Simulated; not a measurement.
Values are calculated unless marked as measured or tabulated.
Q: Species: Md2+. Configuration: [Rn] 5f13. Level of theory: scalar-relativistic Kohn-Sham, LDA (Slater exchange, Perdew-Wang correlation), spin-polarised, spherical densities, finite nucleus; open shells are filled with parallel spins first (spin-orbit coupling, left out, can overturn this in heavy ions); Fermi nuclear charge, rms radius 5.89 fm (estimated from 0.836 A^(1/3) + 0.57 fm) (a radial shooting solver on a logarithmic mesh with Libxc functionals). Some entries of the table are withheld. Estimate them.

| orbital | occ. | eigenvalue (eV) | <r^2> (bohr^2) |
|---|---|---|---|
| 1s down | 1 | -146119.8 | 0.0001990 |
| 1s up | 1 | -146119.8 | 0.0001990 |
| 2s up | 1 | -28365.25 | 0.002934 |
| 2s down | 1 | -28365.24 | 0.002934 |
| 2p up | 3 | -22707.41 | 0.002775 |
| 2p down | 3 | -22707.40 | 0.002775 |
| 3s up | 1 | -7377.816 | 0.01885 |
| 3s down | 1 | -7377.672 | 0.01885 |
| 3p up | 3 | -5839.965 | 0.02107 |
| 3p down | 3 | -5839.813 | 0.02107 |
| 3d up | 5 | -4691.416 | 0.01770 |
| 3d down | 5 | -4691.291 | 0.01770 |
| 4s up | 1 | -1985.640 | 0.08532 |
| 4s down | 1 | -1985.534 | 0.08532 |
| 4p up | 3 | -1485.215 | 0.1025 |
| 4p down | 3 | -1485.117 | 0.1025 |
| 4d up | 5 | -1047.892 | 0.1107 |
| 4d down | 5 | -1047.783 | 0.1107 |
| 4f up | 7 | -608.1111 | 0.1041 |
| 4f down | 7 | -607.9606 | 0.1041 |
| 5s up | 1 | -469.0551 | 0.3453 |
| 5s down | 1 | -468.6229 | 0.3452 |
| 5p up | 3 | -307.4552 | 0.4483 |
| 5p down | 3 | -306.9289 | 0.4481 |
| 5d up | 5 | (1) | 0.6046 |
| 5d down | 5 | (2) | 0.6044 |
| 6s up | 1 | -77.3636 | 1.685 |
| 6s down | 1 | -76.8792 | 1.690 |
| 6p up | 3 | -40.7277 | (3) |
| 6p down | 3 | -40.3936 | (4) |
| 5f up | 7 | (5) | 1.427 |
| 5f down | 6 | (6) | 1.444 |

A: 
(1) 5d up eigenvalue (eV): -156.8539
(2) 5d down eigenvalue (eV): -156.2675
(3) 6p up <r^2> (bohr^2): 2.785
(4) 6p down <r^2> (bohr^2): 2.800
(5) 5f up eigenvalue (eV): -20.8714
(6) 5f down eigenvalue (eV): -20.3309

The calculation behind this took 0.37 s on one thread (processor not recorded).
